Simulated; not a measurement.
Consider the isomerisation: `N=C1[CH2][GeH2][O]1` → `[OH][GeH2][C]1=CN1`.

Program: an electronic-structure code. Geometries: PBE0-D4/def2-TZVP. ΔE: electronic, gas phase. CCSD(T)/CBS adds triple-zeta CCSD(T) − MP2 to the extrapolated MP2 energy (def2 sets, frozen cores). Functionals use def2-TZVPP. For Ge outer-core shells are correlated without core-valence functions, which leaves a few kJ/mol of doubt a bond. Scalar relativity is left out up to krypton. Each species was taken in one conformer, which may not be the lowest.

`N=C1[CH2][GeH2][O]1`:

Cartesian coordinates in Å:
```
N -0.478 -1.435 1.571
C -0.088 -0.655 0.670
C -0.927 0.394 -0.045
Ge 0.714 0.786 -1.026
O 1.167 -0.573 0.134
H 0.283 -2.039 1.880
H -1.755 -0.033 -0.609
H -1.304 1.167 0.623
H 1.516 2.055 -0.717
H 0.871 0.333 -2.482
```

`[OH][GeH2][C]1=CN1`:

```xyz
10

O     1.564   -1.743    0.059
Ge   -0.121   -1.312   -0.318
C    -0.327    0.582   -0.162
C    -0.700    1.773   -0.436
N    -0.293    1.644    0.965
H     1.751   -1.701    1.000
H    -0.340   -1.747   -1.767
H    -1.066   -1.992    0.687
H    -1.140    2.524   -1.069
H     0.673    1.971    1.042
```

CCSD(T)/CBS gives +2.56 eV.

**Question.** Another level gave +2.70 eV. Which?
A. MP2/def2-TZVPP
B. B2PLYP/def2-TZVPP
C. r2SCAN-D4/def2-TZVPP
D. HF/def2-TZVPP

**Answer.** D. HF/def2-TZVPP 2.70, r2SCAN-D4 2.76, MP2/def2-TZVPP 2.56, B2PLYP 2.63 eV.

Largest T1 diagnostic among the species: 0.014.

From PBE to PBE0 (25 % exact exchange), in def2-TZVPP and without D4, ΔE moves by +0.04 eV. In def2-TZVPP, CCSD(T) changes the Hartree–Fock value by −0.11 eV (the triples alone add −0.01 eV) and MP2 changes it by −0.13 eV.

CCSD(T)/CBS has its own doubt, a few kJ/mol and more with outer-core shells, so smaller differences from it don't rank the levels.

Wall-clock times of runs on species here (10 atoms): PBE0-D4/def2-TZVPP single point (2 runs), 3.1 to 3.5 s each; r2SCAN-D4/def2-TZVPP single point (2 runs), 5 to 5.5 s each; PBE0-D4/def2-TZVP relaxation (2 runs), 31 to 46 s each; CCSD(T)/def2-TZVPP single point (2 runs), 3.5 to 3.6 min each. They ran on 4 threads of Arm Neoverse V1. The hosts were shared, so the times are rough. The program was a development build.
